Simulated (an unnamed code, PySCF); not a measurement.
imidazole cation (C3H4N2), SMILES c1cnc[nH]1 (connectivity only; charge and spin as stated), charge +1, multiplicity 2. Atoms are numbered in the order given.

```xyz
9

C     -0.8546    -0.8227     0.0385
C     -0.9482     0.6040    -0.2551
N      0.3028     1.0492    -0.1681
C      1.1067    -0.0286     0.1559
N      0.4008    -1.1499     0.2780
H     -1.6820    -1.5370     0.0636
H     -1.8058     1.2350    -0.4987
H      0.6151     2.0103    -0.3136
H      2.1881     0.0642     0.2886
```
Charge +1, spin multiplicity 2.

Geometry: PBE0-D3(BJ)/def2-SVP. The multiplicity is an assumed one; other spin states were not compared.

Two levels are set side by side: PBE-D3(BJ)/def2-SVP (unnamed code) and PBE0-D3(BJ)/def2-SVP (unnamed code). Each level has its own optimised geometry; the coordinates shown are those of the second. Frequencies come from the Hessian of PySCF at each geometry. Differences are taken from unrounded values.

```tsv
quantity	PBE0-D3(BJ)	PBE-D3(BJ)	PBE-D3(BJ) minus PBE0-D3(BJ)
mean bond length (Å)	1.236	1.247	0.011
bond C1–C2 (Å)	1.460	1.471	0.011
bond C1–N5 (Å)	1.319	1.333	0.013
bond C2–N3 (Å)	1.331	1.340	0.010
bond N3–C4 (Å)	1.383	1.401	0.018
bond C4–N5 (Å)	1.331	1.341	0.011
bond C1–H6 (Å)	1.093	1.101	0.008
bond C2–H7 (Å)	1.092	1.100	0.008
bond N3–H8 (Å)	1.021	1.030	0.009
bond C4–H9 (Å)	1.093	1.102	0.008
highest harmonic wavenumber (cm⁻¹)	3592	3474	-117
mean harmonic wavenumber (cm⁻¹)	1480	1419	-61
zero-point energy (kcal/mol)	44.42	42.59	-1.84
```

Exact exchange shortens and stiffens bonds; PBE has none. Differences between two approximate levels are no errors against the true value.
